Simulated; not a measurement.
Basis-set series for `FC(F)(F)C[O][Ge]([F])([O]CC(F)(F)F)[O]CC(F)(F)F`. Total charge 0; spin multiplicity 1. The structure was optimised at the PBE0-D4/def2-TZVP level. It is one conformer, not always the lowest.

```csv
functional,basis,functions,energy (Eh),HOMO (eV),LUMO (eV)
PBE0-D4,def2-SVP,328,-3530.44527,-9.25,-0.57
PBE0-D4,def2-QZVPP,1352,-3532.56873,-9.38,-0.90
ωB97M-V,def2-SVP,328,-3531.63151,-11.64,1.57
ωB97M-V,def2-QZVPP,1352,-3533.78317,-11.81,0.98
```

(1) Give the rows for def2-TZVPP. (Best estimate.)

## Answers

(1) Computed: 
```
functional       basis  functions  energy (Eh)  HOMO (eV)  LUMO (eV)
   PBE0-D4  def2-TZVPP        721  -3532.44898      -9.34      -0.79
   ωB97M-V  def2-TZVPP        721  -3533.66986     -11.76       1.23
```

Positive LUMOs are unbound and depend on the basis. Scalar relativity is left out up to krypton.

Wall times of runs on this molecule (26 atoms): PBE0-D4/def2-TZVPP single point, 7 s; PBE0-D4/def2-TZVP relaxation, 93 s. They ran on one NVIDIA H100 GPU, with 11 threads of AMD EPYC 7R13. The hosts were shared with other jobs. The program was a development build.
